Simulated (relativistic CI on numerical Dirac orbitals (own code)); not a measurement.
**Calculated levels, Pa39+**

Calculated at this level of theory: Dirac-Coulomb-Breit CI, KLI orbitals optimised for each configuration, QED by a radiative potential, unscaled Slater integrals (own radial code, finite nucleus).

Configuration list (outside the closed core [Ar] 3d10 4p6 4d10): 4s2.4f6, 4s2.4f5.5s, 4s2.4f5.5p, 4s.4f7, 4s2.4f5.6s. Levels of other configurations are missing.

The lowest level is 4s2.4f6 5D_0, with 43 % of that term; Hund's rules for 4s2.4f6 give 7F with J = 0, of which the calculation keeps J, while another term leads.

```tsv
No.	Configuration	Term	J	E (eV)	%	Next component (%)	jj configuration (%)
1	4s2.4f6	5D	0	0.0000	43	37 3P	4f5/2^6 (93)
2	4s2.4f6	5D	1	8.3041	50	35 7F	4f5/2^5 4f7/2 (92)
3	4s2.4f6	7F	2	13.4508	48	30 5D	4f5/2^5 4f7/2 (54)
4	4s2.4f6	3H	6	15.9676	20	17 5G	4f5/2^5 4f7/2 (91)
5	4s2.4f6	7F	3	16.3940	45	14 5D	4f5/2^5 4f7/2 (53)
6	4s2.4f6	7F	4	18.3489	38	17 5G	4f5/2^5 4f7/2 (51)
7	4s2.4f6	7F	5	19.1052	27	23 5G	4f5/2^5 4f7/2 (55)
8	4s2.4f6	7F	0	19.6797	61	25 3P	4f5/2^4 4f7/2^2 (84)
9	4s2.4f6	3F	2	23.2629	27	13 7F	4f5/2^4 4f7/2^2 (59)
10	4s2.4f6	7F	6	23.4276	25	23 5L	4f5/2^4 4f7/2^2 (84)
11	4s2.4f6	3G	3	24.8633	26	25 7F	4f5/2^4 4f7/2^2 (42)
12	4s2.4f6	7F	1	24.9156	39	23 3P	4f5/2^4 4f7/2^2 (67)
13	4s2.4f6	7F	4	26.5098	29	24 3H	4f5/2^4 4f7/2^2 (40)
14	4s2.4f6	5L	7	26.7532	36	26 3K	4f5/2^4 4f7/2^2 (95)
15	4s2.4f6	7F	5	26.9632	30	23 3I	4f5/2^4 4f7/2^2 (50)
16	4s2.4f6	5D	2	28.3765	38	21 5F	4f5/2^4 4f7/2^2 (78)
17	4s2.4f6	3M	10	28.9154	34	19 5L	4f5/2^4 4f7/2^2 (94)
18	4s2.4f6	3H	5	29.2590	18	16 5H	4f5/2^4 4f7/2^2 (82)
19	4s2.4f6	5L	8	29.4741	30	21 3K	4f5/2^4 4f7/2^2 (87)
20	4s2.4f6	3F	3	30.0188	20	19 5G	4f5/2^4 4f7/2^2 (79)
21	4s2.4f6	5H	4	30.2415	27	19 5G	4f5/2^4 4f7/2^2 (77)
22	4s2.4f6	5L	6	30.7394	17	16 7F	4f5/2^4 4f7/2^2 (60)
23	4s2.4f6	5G	2	30.9461	32	18 3P	4f5/2^4 4f7/2^2 (80)
24	4s2.4f6	5L	9	31.2724	32	27 3M	4f5/2^4 4f7/2^2 (80)
25	4s2.4f6	5H	4	32.2061	21	19 3G	4f5/2^4 4f7/2^2 (90)
26	4s2.4f6	5G	3	32.5784	20	17 5D	4f5/2^4 4f7/2^2 (76)
27	4s2.4f6	5I	5	32.7358	24	23 3H	4f5/2^4 4f7/2^2 (88)
28	4s2.4f6	5K	6	33.0054	23	20 3H	4f5/2^4 4f7/2^2 (82)
29	4s2.4f6	5I	7	33.1896	21	17 3K	4f5/2^4 4f7/2^2 (70)
30	4s2.4f6	5K	8	34.0645	25	23 3L	4f5/2^4 4f7/2^2 (84)
31	4s2.4f6	5I	6	34.0733	22	18 3I	4f5/2^4 4f7/2^2 (87)
32	4s2.4f6	5D	0	34.2684	67	13 3P	4f5/2^3 4f7/2^3 (50)
33	4s2.4f6	3H	4	34.5066	22	21 3G	4f5/2^4 4f7/2^2 (71)
34	4s2.4f6	5K	5	35.4463	27	20 5H	4f5/2^4 4f7/2^2 (48)
35	4s2.4f6	5G	3	35.4490	29	15 3G	4f5/2^3 4f7/2^3 (61)
36	4s2.4f6	5K	7	35.7303	21	20 5H	4f5/2^4 4f7/2^2 (64)
37	4s2.4f6	5F	1	36.2423	35	27 3D	4f5/2^3 4f7/2^3 (68)
38	4s2.4f6	3H	6	36.4502	22	20 3I	4f5/2^3 4f7/2^3 (49)
39	4s2.4f6	5G	2	36.4888	41	18 3F	4f5/2^4 4f7/2^2 (70)
40	4s2.4f6	3F	4	36.9686	28	20 5I	4f5/2^4 4f7/2^2 (48)
41	4s2.4f6	5I	8	37.0707	35	30 3K	4f5/2^3 4f7/2^3 (53)
42	4s2.4f6	3F	3	37.9230	23	21 5F	4f5/2^4 4f7/2^2 (56)
43	4s2.4f6	5G	2	38.1176	28	15 5D	4f5/2^3 4f7/2^3 (60)
44	4s2.4f6	5L	10	38.4611	41	41 3O	4f5/2^3 4f7/2^3 (93)
45	4s2.4f6	3H	5	38.7883	33	15 3I	4f5/2^3 4f7/2^3 (50)
```

Energies count from the lowest computed level. Filled j subshells are mostly left out of the jj labels.

The mean weight of the leading LS term, summed over parents, in these 45 levels is 31 %, and that of the leading jj configuration (from the same eigenvectors) 70 %, so jj coupling describes them better and the LS labels are nominal.

At this charge energies of transitions that change n are usually good to better than 1 %, and those within a shell (Δn = 0) to a few per cent. Terms inside the open d or f shell come out 10 to 20 % too wide with unscaled integrals.

LS names give the leading component of a level, which can be under half, so a name can repeat, a term be missing and a line seem to break the LS rules.

Cost: the run behind this took 1.1 s (wall time) on one thread (processor not recorded).
